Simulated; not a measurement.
Reactions of GaH$_{5}$O$_{3}$Si, SMILES `[OH][Ga]([OH])[O][SiH3]`.

Calculated with an electronic-structure code (gas phase, PBE0-D4/def2-TZVP geometries, no zero-point term in ΔE). CCSD(T)/CBS adds triple-zeta CCSD(T) − MP2 to the extrapolated MP2 energy (def2 sets, frozen cores). This one scheme is used for every species. Functionals use def2-TZVPP. def2 core potentials past Kr. For Br, Ga, Sn outer-core shells are correlated without core-valence functions, which leaves a few kJ/mol of doubt a bond. Scalar relativity is left out up to krypton. Each species was taken in one conformer, which may not be the lowest.

```json
{"reaction": "`[OH][Ga]([OH])[O][SiH3]` + `CBBF` → `[OH][Ga]([F])[O][SiH3]` + `CBBO`", "PBE-D4 (kcal/mol)": "-5.2", "CCSD(T)/CBS(def2) (kcal/mol)": "-3.5"}
{"reaction": "`[OH][Ga]([OH])[O][SiH3]` + `[OH][SnH]([Cl])[Br]` → `[OH][Ga]([Br])[O][SiH3]` + `[OH][SnH]([OH])[Cl]`", "PBE-D4 (kcal/mol)": "1.4", "CCSD(T)/CBS(def2) (kcal/mol)": "1.9"}
{"reaction": "`[OH][Ga]([OH])[O][SiH3]` + `Cl[SiH2]S[SiH2]Cl` → `[OH][Ga]([Cl])[O][SiH3]` + `O[SiH2]S[SiH2]Cl`", "PBE-D4 (kcal/mol)": "-13.6", "CCSD(T)/CBS(def2) (kcal/mol)": "-14.2"}
{"reaction": "`[OH][Ga]([OH])[O][SiH3]` + `CBC=O` → `O=CB[SiH3]` + `C[O][Ga]([OH])[OH]`", "PBE-D4 (kcal/mol)": "45.9", "CCSD(T)/CBS(def2) (kcal/mol)": "54.0"}
{"reaction": "`[OH][Ga]([OH])[O][SiH3]` + H–F → `[OH][Ga]([F])[O][SiH3]` + H₂O", "PBE-D4 (kcal/mol)": "-5.7", "CCSD(T)/CBS(def2) (kcal/mol)": "-4.7"}
{"reaction": "`[OH][Ga]([OH])[O][SiH3]` + `FBC[SiH3]` → `FB([SiH3])C[SiH3]` + `[OH][Ga]([OH])[OH]`", "PBE-D4 (kcal/mol)": "23.1", "CCSD(T)/CBS(def2) (kcal/mol)": "29.5"}
{"reaction": "`[OH][Ga]([OH])[O][SiH3]` + `FC(Cl)Cl` → `[OH][Ga]([Cl])[O][SiH3]` + `OC(F)Cl`", "PBE-D4 (kcal/mol)": "-22.0", "CCSD(T)/CBS(def2) (kcal/mol)": "-21.1"}
{"reaction": "`[OH][Ga]([OH])[O][SiH3]` + `BNCC=C` → `BN([SiH3])CC=C` + `[OH][Ga]([OH])[OH]`", "PBE-D4 (kcal/mol)": "14.0", "CCSD(T)/CBS(def2) (kcal/mol)": "15.2"}
{"reaction": "`[OH][Ga]([OH])[O][SiH3]` + `C[O][Ga]([SH])[Br]` → `[OH][Ga]([Br])[O][SiH3]` + `C[O][Ga]([OH])[SH]`", "PBE-D4 (kcal/mol)": "1.1", "CCSD(T)/CBS(def2) (kcal/mol)": "1.3"}
{"reaction": "`[OH][Ga]([OH])[O][SiH3]` + `C[CH2][Al]([CH3])[F]` → `[CH3][Al]([F])[CH2][SiH3]` + `C[O][Ga]([OH])[OH]`", "PBE-D4 (kcal/mol)": "27.9", "CCSD(T)/CBS(def2) (kcal/mol)": "31.9"}
```

Largest T1 diagnostic: 0.021, for `O=CB[SiH3]`.

Wall-clock times of runs on species here (2 to 16 atoms): PBE-D4/def2-TZVPP single point (26 runs), 0.2 to 6.5 s each on 2 to 4 threads; PBE0-D4/def2-TZVPP single point (26 runs), 0.15 to 8.5 s each on 2 to 4 threads; PBE0-D4/def2-TZVP relaxation (26 runs), 0.76 s to 5.7 min each on 2 to 4 threads, plus one NVIDIA H100 GPU for 8 of the runs; CCSD(T)/def2-TZVPP single point (26 runs), 0.25 s to 6.4 min each on 2 to 4 threads, plus one NVIDIA H100 GPU for 9 of the runs; PBE0-D4/def2-TZVP vibrational analysis (19 runs), 0.8 s to 5.1 min each on 2 to 4 threads, plus one NVIDIA H100 GPU for 2 of the runs. They ran on various AMD EPYC, Arm Neoverse and Intel Xeon processors (where recorded). Some hosts and some GPUs were shared, and the program was a development build.
